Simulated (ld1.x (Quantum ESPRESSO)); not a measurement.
Pseudopotential generation for La (Z = 57): PAW, LDA (PZ), scalar-relativistic.

- Element: lanthanum
- Generator: ld1.x (Quantum ESPRESSO) 7.5
- Type: PAW
- Functional: LDA (PZ)
- Relativity: scalar-relativistic
- Frozen core: [Kr] 4d10
- Valence charge: 11
- Reference configuration: 4f1 5s2 5p6 5d0 6s2 6p0
- Partial waves: 5s (bound): rcut 2.35, rcutus 3.10 bohr; 6s (bound): rcut 2.35, rcutus 3.10 bohr; 5p (bound): rcut 3.30, rcutus 3.55 bohr; 6p (bound, empty): rcut 3.30, rcutus 3.55 bohr; 5d (bound, empty): rcut 3.50, rcutus 3.95 bohr; 5d channel at 0.2 Ry: rcut 3.50, rcutus 3.95 bohr; 4f (bound): rcut 1.30, rcutus 1.75 bohr; 4f channel at 0.45 Ry: rcut 1.30, rcutus 1.75 bohr
- Local potential: all-electron potential smoothed inside 1.60 bohr (lloc = -1)
- Core correction: Bessel-smoothed model core inside 2.12 bohr
- Augmentation charge: BESSEL, radius 1.45 bohr

All-electron outer shells of the reference configuration (LDA (PZ), scalar-relativistic, ld1.x):

```
shell  level (eV)  outermost node (bohr)  outermost maximum (bohr)
   4p     -192.89                   0.34                      0.63
   4d      -97.48                   0.32                      0.68
   5s      -36.04                   0.78                      1.43
   5p      -20.10                   0.83                      1.62
   6s       -3.51                   1.90                      3.93
   5d       -2.31                   0.96                      2.42
   6p       -1.32                   2.28                      5.24
   4f        0.00                      –                      0.77
```

Question: Does the generator finish with these settings?

Answer: Yes, a potential is produced and its reference levels are reproduced.

Question: Is the overlap operator S = 1 + Σ q|β⟩⟨β| positive definite (Bessel basis up to 400 Ry)?

Answer: No: its lowest eigenvalue is -0.682, in the p channel, so the generalised eigenproblem breaks down once the basis is large enough.

Test run stopped at test 1 of 9 (negative rho).

The ghost test of this file was not conclusive. Its overlap operator is not positive definite in a basis up to 400 Ry (lowest eigenvalue s -0.06, p -0.68), so the file is unfit for use: the generalised eigenproblem breaks down once the basis is large enough, and its test numbers describe a broken file.

The calculation behind this needed 1.9 s (wall time) on one thread (processor not recorded).
